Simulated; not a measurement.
Neutral aluminium, configuration [Ne] 3s2 3p1. All-electron calculation, Dirac Kohn-Sham, HCTH/407, spin-unpolarised, spherical densities, point nucleus; open shells fill j = l - 1/2 first. Program: a radial shooting solver on a logarithmic mesh with Libxc functionals.

Unscreened Slater integrals over Kohn-Sham orbitals (hartree). Large and small components are both included. Empty in this configuration: 3p3/2.

| integral | value |
|---|---|
| F0(3p1/2,3p1/2) | 0.25896 |
| F0(3p1/2,3s1/2) | 0.29682 |
| G1(3p1/2,3s1/2) | 0.18220 |
| F0(3p1/2,2p3/2) | 0.36076 |
| G2(3p1/2,2p3/2) | 0.014731 |
| F0(3p1/2,2p1/2) | 0.36084 |
| G0(3p1/2,2p1/2) | 0.015717 |
| F0(3p1/2,3p3/2) | 0.25858 |
| G2(3p1/2,3p3/2) | 0.12641 |
| F0(3s1/2,3s1/2) | 0.35541 |
| F0(3s1/2,2p3/2) | 0.47547 |
| G1(3s1/2,2p3/2) | 0.027669 |
| F0(3s1/2,2p1/2) | 0.47560 |
| G1(3s1/2,2p1/2) | 0.027621 |
| F0(3s1/2,3p3/2) | 0.29626 |
| G1(3s1/2,3p3/2) | 0.18151 |
| F0(2p3/2,2p3/2) | 1.5351 |
| F2(2p3/2,2p3/2) | 0.70037 |
| F0(2p3/2,2p1/2) | 1.5379 |
| G2(2p3/2,2p1/2) | 0.70083 |
| F0(2p3/2,3p3/2) | 0.35977 |
| F2(2p3/2,3p3/2) | 0.041144 |
| G0(2p3/2,3p3/2) | 0.015664 |
| G2(2p3/2,3p3/2) | 0.014713 |
| F0(2p1/2,2p1/2) | 1.5408 |
| F0(2p1/2,3p3/2) | 0.35985 |
| G2(2p1/2,3p3/2) | 0.014699 |
| F0(3p3/2,3p3/2) | 0.25820 |
| F2(3p3/2,3p3/2) | 0.12623 |

The calculation behind this took 0.11 s on one thread (processor not recorded).
